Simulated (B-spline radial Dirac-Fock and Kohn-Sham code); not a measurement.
# Kohn-Sham estimates against Dirac-Fock for the levels of Md³⁺

System: mendelevium as Md³⁺, [Rn] 5f11 7p1 (not the ground configuration).

The density-functional columns are spherical, spin-unpolarised Dirac-Kohn-Sham results without Breit or QED terms: −ε is minus the orbital energy of the initial state and ΔSCF the difference of two total energies. The reference in the last column comes from Dirac-Fock energy differences between relaxed states, corrected for Breit and QED terms. All numbers are from a radial B-spline solver, in eV; a selection of levels is shown. The Kohn-Sham columns are given as differences from the reference. For the 1s level of heavy atoms much of the gap between ΔSCF and the reference is the Breit and QED part, -1027.9 eV here; for other levels the error of the functional can be larger.

| level | LDA −ε − DF | LDA ΔSCF − DF | Dirac-Fock |
| --- | --- | --- | --- |
| K (1s) | +131.1 | +1037.2 | 145569.9 |
| L1 (2s) | -183.1 | -6.1 | 28446.1 |
| L2 (2p1/2) | -88.6 | +147.8 | 27486.8 |
| L3 (2p3/2) | -157.9 | +12.4 | 21404.4 |
| M1 (3s) | -127.7 | -74.5 | 7496.1 |
| M2 (3p1/2) | -97.8 | -39.3 | 7058.5 |
| M3 (3p3/2) | -102.9 | -55.1 | 5612.2 |
| M4 (3d3/2) | -76.8 | -18.5 | 4941.1 |
| M5 (3d5/2) | -81.0 | -26.1 | 4668.4 |
| N1 (4s) | -77.3 | -54.1 | 2079.5 |
| N2 (4p1/2) | -64.9 | -41.4 | 1875.8 |
| N3 (4p3/2) | -63.3 | -42.7 | 1478.1 |
| N4 (4d3/2) | -47.3 | -26.3 | 1159.2 |
| N5 (4d5/2) | -47.0 | -26.7 | 1089.0 |
| O1 (5s) | -31.4 | -19.3 | 524.3 |
| O2 (5p1/2) | -25.3 | -13.4 | 438.1 |
| O3 (5p3/2) | -27.4 | -16.6 | 335.9 |
| O4 (5d3/2) | -16.8 | -6.5 | 207.9 |
| O5 (5d5/2) | -16.9 | -6.8 | 192.5 |
| O6,7 (5f) | -5.7 | +2.8 | 49.97 |
| P1 (6s) | -10.6 | -2.8 | 109.8 |
| P2 (6p1/2) | -6.2 | +1.2 | 80.52 |
| P3 (6p3/2) | -5.3 | +1.3 | 61.83 |
| Q2,3 (7p) | -1.8 | +1.1 | 22.11 |

Values without a named source are computed, but for edge energies of neutral atoms, which are taken from tables.
